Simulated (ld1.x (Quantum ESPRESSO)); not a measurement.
PBE ultrasoft dataset for Lu (Z = 71), scalar-relativistic all-electron reference.

ld1.x (Quantum ESPRESSO) 7.5 input, shortened:

```
&input
   title='Lu', zed=71., rel=1, dft='PBE', iswitch=3,
   config='[Xe] 4f14 5d1 6s2 6p0'
 /
 &inputp
   pseudotype=3, tm=.true., lloc=-1, rcloc=3.35,
   nlcc=.true., new_core_ps=.true., rcore=0.60
 /
8
5S  1  0   2.00   0.00  1.50  1.65  0.0
6S  2  0   2.00   0.00  1.50  1.65  0.0
5P  2  1   6.00   0.00  1.85  2.10  0.0
6P  3  1   0.00   0.00  1.85  2.10  0.0
5D  3  2   1.00   0.00  3.05  3.80  0.0
5D  3  2   0.00   0.65  3.05  3.80  0.0
4F  4  3  14.00   0.00  0.65  0.70  0.0
4F  4  3   0.00  -0.05  0.65  0.70  0.0
 &test
   configts(1)='4f14 5s2 5p6 5d1 6s2 6p0'
 /
```

All-electron outer shells of the reference configuration (PBE, scalar-relativistic, ld1.x):

| shell | level (eV) | outermost node (bohr) | outermost maximum (bohr) |
| --- | --- | --- | --- |
| 4p | -358.18 | 0.25 | 0.47 |
| 4d | -191.92 | 0.23 | 0.48 |
| 5s | -61.06 | 0.57 | 1.04 |
| 5p | -31.66 | 0.61 | 1.19 |
| 4f | -9.62 | – | 0.47 |
| 6s | -4.66 | 1.41 | 3.08 |
| 5d | -1.75 | 0.68 | 1.84 |
| 6p | -1.34 | 1.73 | 4.26 |

Results:

```json
{
  "Configuration tests": "2 of 7 tests not solved or not reliable; not counted: 4f13 5s2 5p6 5d2 6s1 6p0 (solver errors, printed error -6784 eV); 4f13 5s2 5p6 5d2 6s2 6p0 (solver errors, printed error -19.7 eV)",
  "Lowest eigenvalue of the overlap operator": "0.18 (s channel)"
}
```

A Bessel basis up to 400 Ry misses an occupied level by 0.28 Ry, so cutoffs and ghosts were not judged. The potential misses its own reference levels by up to 1.4 eV, so it is not fit for use.

Generation and tests took about 3.3 s on one core of a shared server CPU.
